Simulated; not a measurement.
The same ligand exchange along the group B, Al, Ga, In.

Program: an electronic-structure code. Geometries: PBE0-D4/def2-TZVP. ΔE: electronic, gas phase. CCSD(T)/CBS adds triple-zeta CCSD(T) − MP2 to the extrapolated MP2 energy (def2 sets, frozen cores). This one scheme is used for every species. Functionals use def2-TZVPP. Elements past krypton have def2 core potentials. For Br, Ga, In outer-core shells are correlated without core-valence functions, which leaves a few kJ/mol of doubt a bond. Scalar relativity is left out up to krypton. One conformer a species, not always the lowest.

| reaction | CCSD(T)/CBS(def2) (kcal/mol) |
| --- | --- |
| `CCB(O)O` + HBr → `OB(O)Br` + `CC` | -17.7 |
| `C[CH2][Al]([OH])[OH]` + HBr → `[OH][Al]([OH])[Br]` + `CC` | -41.4 |
| `C[CH2][Ga]([OH])[OH]` + HBr → `[OH][Ga]([OH])[Br]` + `CC` | -31.6 |
| `C[CH2][In]([OH])[OH]` + HBr → `[OH][In]([OH])[Br]` + `CC` | ? |

(1) Fill in the missing values. (Estimate.)

Largest T1 diagnostic: 0.015, for `C[CH2][In]([OH])[OH]`.

## Answers

(1) The program gave: `C[CH2][In]([OH])[OH]` + HBr → `[OH][In]([OH])[Br]` + `CC`: -35.2 kcal/mol.

Wall-clock times of runs on species here: PBE0-D4/def2-TZVP vibrational analysis (9 runs), 3.5 s to 4.5 min each. They ran on 2 to 4 threads of various AMD EPYC, Arm Neoverse and Intel Xeon processors (where recorded). Some shared hosts; development build.
